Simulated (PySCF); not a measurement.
**Finite-field polarisability of S²⁺ (sulfur, charge +2)**

[Ne] 3s2 3p2, high-spin 3P determinant. Computed with PySCF 2.14 in dyall-av2z, with the non-relativistic Hamiltonian (point nucleus). Frozen: [Ne]. Energy changes in a uniform field (μhartree):

```
axis  F (au)        HF       MP2      CCSD   CCSD(T)
   x  0.0051  -100.800   -95.718   -94.307   -94.363
   x  0.0102  -403.203  -382.889  -377.243  -377.463
   y  0.0052  -100.494   -96.207   -94.374   -94.390
   y  0.0104  -402.010  -384.870  -377.535  -377.598
```

By symmetry the remaining axis equals y.

Question: Derive α along x at CCSD(T) from the two fields.

Answer: With ΔE = −αF²/2 − γF⁴/24, α = −(16 ΔE(F) − ΔE(2F))/(6F²) = 7.256 bohr³.

Question: And the mean polarisability at each level?

Answer: The components xx, yy, zz at CCSD(T) are 7.256, 6.981, 6.981, the third axis being equal by symmetry to one of the two computed. Means: HF 7.539, MP2 7.197, CCSD 7.071, CCSD(T) 7.073 bohr³.

A double-zeta set is small for polarisabilities.
